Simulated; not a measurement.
`CCCCCCCCCCCC` + `OBCCl` → `COBCCl` + `CCCCCCCCCCC`  (substitution at a C–C bond)

Gas-phase electronic energies from the program, PBE0-D4/def2-TZVP geometries. CCSD(T)/CBS is the MP2 limit (def2-TZVPP, def2-QZVPP) plus CCSD(T) − MP2 in def2-TZVPP, frozen cores. Functionals use def2-TZVPP. B3LYP here is the variant with VWN-RPA as its local correlation; programs differ in this. One conformer a species, not always the lowest.

```csv
level,ΔE (kJ/mol),difference from CCSD(T)/CBS
PBE-D4,57.6,-1.4
r2SCAN-D4,56.8,-2.2
PBE0-D4,58.7,-0.3
B3LYP-D4,51.3,-7.7
ωB97X-V,55.4,-3.6
ωB97M-V,58.6,-0.4
B2PLYP,46.8,-12.2
PBE,48.8,-10.2
r2SCAN,52.9,-6.1
PBE0,50.4,-8.6
B3LYP,38.6,-20.4
HF/def2-TZVPP,30.0,-29.0
MP2/def2-TZVPP,62.4,3.4
SCS-MP2/def2-TZVPP,53.1,-5.9
CCSD/def2-TZVPP,53.6,-5.4
CCSD(T)/def2-TZVPP,56.7,-2.3
HF/def2-QZVPP,29.6,-29.4
MP2/def2-QZVPP,63.6,4.6
SCS-MP2/def2-QZVPP,54.3,-4.7
HF/CBS(def2),29.5,-29.5
MP2/CBS(def2),64.7,5.7
CCSD/CBS(def2),56.0,-3.0
CCSD(T)/CBS,59.0,0
```

Largest T1 diagnostic among the species: 0.012.

In def2-TZVPP, CCSD(T) changes the Hartree–Fock value by +26.7 kJ/mol (the triples alone add +3.1 kJ/mol) and MP2 changes it by +32.4 kJ/mol. The D4 term adds +12.7 kJ/mol with B3LYP and +8.3 kJ/mol with PBE0; it sums over pairs of atoms, weighted by their polarisabilities, and B3LYP, whose exchange is more repulsive, gets the larger term.

CCSD(T)/CBS has its own doubt, a few kJ/mol and more with outer-core shells, so smaller differences from it don't rank the levels.

Wall times of runs on species here (8 to 38 atoms): PBE0-D4/def2-TZVPP single point (4 runs), 2.6 to 22 s each on 2 to 11 threads, plus one NVIDIA H100 GPU for 2 of the runs; CCSD(T)/def2-TZVPP single point (4 runs), 59 s to 6.1 min each on 2 to 11 threads, plus one NVIDIA H100 GPU for 2 of the runs. They ran on various AMD EPYC and Arm Neoverse processors. The hosts were shared, and the program was a development build.
